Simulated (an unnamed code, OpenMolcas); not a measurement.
How methods differ on C2H6BFN (SMILES [CH2]N(C)BF)

C2H6BFN: 11 atoms, total charge 0, spin state doublet. SMILES: `[CH2]N(C)BF`. Geometry: relaxed at PBE0-D4/def2-TZVP. This is one conformer, not always the lowest.

```xyz
11

C     0.7016   -0.1047    1.2906
N     0.1309   -0.1170    0.0394
C    -0.9175    0.8609   -0.1969
B     0.5353   -1.0243   -0.9603
F    -0.0553   -0.9895   -2.1596
H     1.4841   -0.8131    1.5106
H     0.3535    0.6103    2.0196
H    -1.2951    0.7598   -1.2118
H    -1.7420    0.7100    0.5050
H    -0.5286    1.8738   -0.0624
H     1.3986   -1.8232   -0.7538
```

Quantity: the vertical ionisation energy (to the singlet cation), in eV. The values are calculated.

```json
{"level": "UHF/def2-SVP", "kind": "Hartree–Fock", "program": "OpenMolcas", "value (eV)": "6.67", "less CCSD(T)/def2-SVP": "-0.05"}
{"level": "USVWN5/def2-SVP", "kind": "LDA", "program": "OpenMolcas", "value (eV)": "7.16", "less CCSD(T)/def2-SVP": "+0.44"}
{"level": "UBLYP/def2-SVP", "kind": "GGA", "program": "unnamed code", "value (eV)": "6.87", "less CCSD(T)/def2-SVP": "+0.15", "CPU time (all runs)": "20 s"}
{"level": "UPBE/def2-SVP", "kind": "GGA", "program": "unnamed code", "value (eV)": "7.06", "less CCSD(T)/def2-SVP": "+0.34", "CPU time (all runs)": "23 s"}
{"level": "UTPSS/def2-SVP", "kind": "meta-GGA", "program": "OpenMolcas", "value (eV)": "7.03", "less CCSD(T)/def2-SVP": "+0.31"}
{"level": "UB3LYP/def2-SVP", "kind": "global hybrid", "program": "unnamed code", "value (eV)": "7.15", "less CCSD(T)/def2-SVP": "+0.43", "CPU time (all runs)": "26 s"}
{"level": "U-wB97X/def2-SVP", "kind": "range-separated hybrid", "program": "unnamed code", "value (eV)": "7.12", "less CCSD(T)/def2-SVP": "+0.40", "CPU time (all runs)": "1.7 min"}
{"level": "UMP2/def2-SVP", "kind": "perturbation theory", "program": "unnamed code", "value (eV)": "6.73", "less CCSD(T)/def2-SVP": "+0.01", "CPU time (all runs)": "10 s"}
{"level": "UCCSD(T)/def2-SVP", "kind": "coupled cluster or CI", "program": "unnamed code", "value (eV)": "6.72", "less CCSD(T)/def2-SVP": "0.00", "CPU time (all runs)": "3.7 min"}
```

UCCSD(T)/def2-SVP is the highest level here, not the true value. The values span 6.67 to 7.16 eV. CPU times are rough (shared hosts, several kinds of processor).

Hardware for the timed runs behind this: one thread of various Arm Neoverse and Intel Xeon processors. The machines were shared with other jobs. The unnamed code was a development build.
